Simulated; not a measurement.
Consider the ligand exchange at a Mg–F bond: `C[S][Mg][F]` + NH₃ → `C[S][Mg][NH2]` + H–F.

Isolated molecules relaxed with PBE0-D4/def2-TZVP; ΔE leaves out vibrations. CCSD(T)/CBS is the MP2 limit (def2-TZVPP, def2-QZVPP) plus CCSD(T) − MP2 in def2-TZVPP, frozen cores. This one scheme is used for every species. DFT in def2-TZVPP. B3LYP here is the variant with VWN-RPA as its local correlation; programs differ in this. HSE06 is defined as in plane-wave codes. For Mg outer-core shells are correlated without core-valence functions, which leaves a few kJ/mol of doubt a bond. One conformer a species, not always the lowest.

| level | ΔE (kcal/mol) |
| --- | --- |
| PBE-D4 | 29.3 |
| BLYP-D4 | 30.5 |
| B3LYP-D4 | 30.1 |
| CAM-B3LYP-D4 | 30.3 |
| revPBE | 30.2 |
| HSE06 | 29.2 |
| MP2/def2-SVP | 32.6 |
| CCSD/def2-SVP | 32.7 |

Question: What does CCSD(T)/CBS give? (An estimate is asked.)

Answer: The calculation gave: +28.4 kcal/mol. The listed levels differ from it by 0.9, 2.1, 1.7, 1.9, 1.8, 0.8, 4.2, 4.3 kcal/mol.

Largest T1 diagnostic among the species: 0.011.

In def2-TZVPP, CCSD(T) changes the Hartree–Fock value by −3.0 kcal/mol (the triples alone add −0.4 kcal/mol) and MP2 changes it by −3.0 kcal/mol. Leaving LDA and LC-ωPBE aside and taking each functional with its dispersion term where it has one, the values, not all of them listed here, spread over 2.3 kcal/mol, from PBE-QIDH to B97M-V. LDA lies −2.1 kcal/mol from PBE without D4.

CCSD(T)/CBS has its own doubt, a few kJ/mol and more with outer-core shells, so smaller differences from it don't rank the levels.

Wall-clock times of runs on species here (2 to 9 atoms): LC-wPBE/def2-TZVPP single point, 0.75 s; CAM-B3LYP-D4/def2-TZVPP single point (4 runs), 0.2 to 3.6 s each; CCSD(T)/def2-QZVPP single point (2 runs), 0.75 to 10 s each; PBE0-D4/def2-TZVP vibrational analysis (4 runs), 1.2 s to 2.2 min each. They ran on 2 threads of AMD EPYC 7R13 (where recorded). Some hosts were shared, so the times are rough. The program was a development build.
